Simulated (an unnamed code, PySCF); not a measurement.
Isomers of H3B2N. Isolated molecules, 0 K electronic values unless said otherwise. One relaxed conformer stands for each flexible species; it need not be the lowest. Strings in code marks are SMILES.

Quantity: vertical ionisation energy (energy after one electron is removed minus that of the parent at the parent's geometry), in eV. All parents were run as closed-shell singlets. The restricted reference of `B=BN` is unstable towards unrestricted orbitals, so its values start from a state that is not its lowest and are not ground-state ionisation energies.

Level 1: PBE-D3(BJ)/def2-TZVP // CAM-B3LYP-D3(BJ)/def2-TZVP (PySCF)
Level 2: PBE/6-31G* // CAM-B3LYP-D3(BJ)/def2-TZVP (PySCF)
Level 3: minus the HOMO energy of CAM-B3LYP-D3(BJ)/def2-TZVP (PySCF)
Level 4: HF/cc-pVQZ // CAM-B3LYP-D3(BJ)/def2-TZVP (unnamed code)

```tsv
species	level 2	level 3	level 4
`B=NB`	9.95	9.18	9.19
`BB=N`	10.47	9.80	9.19
`B=BN`	6.92	6.24	6.05
```

What does level 1 give for each, and how far do the other levels lie from it on average?


- `B=NB`: 10.05
- `BB=N`: 10.69
- `B=BN`: 7.22
Mean absolute difference from level 1, which has limits of its own, over these rows (drawn at random from the members that have all these levels): level 2 0.205 eV, level 3 0.91 eV, level 4 1.17 eV.
